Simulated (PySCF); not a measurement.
What went wrong, or what changed?

The sound run of [Tl(NC)2]− (singlet) uses PySCF 2.14.0, RKS r2SCAN, Tl def2-SVP with ECP60, N def2-SVP, C def2-SVP; non-relativistic Hamiltonian with scalar-relativistic core potentials where named; density fitting; no spin-orbit coupling, grid (50, 194), threshold 1e-8 and 55 cycles at the relaxed geometry. This run, with dm0 from free metal ions and neutral atoms, differs:

```python
mol = gto.M(atom='''
Tl    -1.33942     0.12844     0.00000
N      0.24785    -0.02377     1.80181
C      0.59015    -0.05659     2.93347
N      0.24785    -0.02377    -1.80181
C      0.59015    -0.05659    -2.93347''',
    basis={'Tl': 'def2-SVP', 'N': 'def2-SVP', 'C': 'def2-SVP'},
    ecp={'Tl': 'def2-SVP'},
    charge=-1, spin=0)
mf = dft.RKS(mol, xc='R2SCAN')
mf.grids.atom_grid = (50, 194)
mf = mf.density_fit()  # fitting sets: Tl def2-universal-JKFIT, N def2-universal-JKFIT, C def2-universal-JKFIT
mf.conv_tol = 1e-08; mf.max_cycle = 5
mf.kernel(dm0)
```

Problem. What was changed, and how did it end?

Solution. The cycle limit was cut. The SCF did not converge. These settings are unsound on purpose: the numbers aren't the compound's.
```
init E= -365.647199028122
cycle= 1 E= -355.361232243345  delta_E= 10.3  |g|= 2.54  |ddm|= 3.81
cycle= 2 E= -326.545824918343  delta_E= 28.8  |g|= 8.44  |ddm|= 8.62
cycle= 3 E= -356.912218117759  delta_E= -30.4  |g|= 2.16  |ddm|= 7.67
cycle= 4 E= -357.110111192221  delta_E= -0.198  |g|= 1.97  |ddm|= 2.99
cycle= 5 E= -358.037640347295  delta_E= -0.928  |g|= 0.485  |ddm|=  1.7
SCF not converged.
```

Run from Python with OMP_NUM_THREADS=2; the lines above give its settings.
It took 1.3 s on 2 threads of Arm Neoverse V1, with other jobs on the host.

No frequency check is given that shows the relaxed geometry to be a minimum.
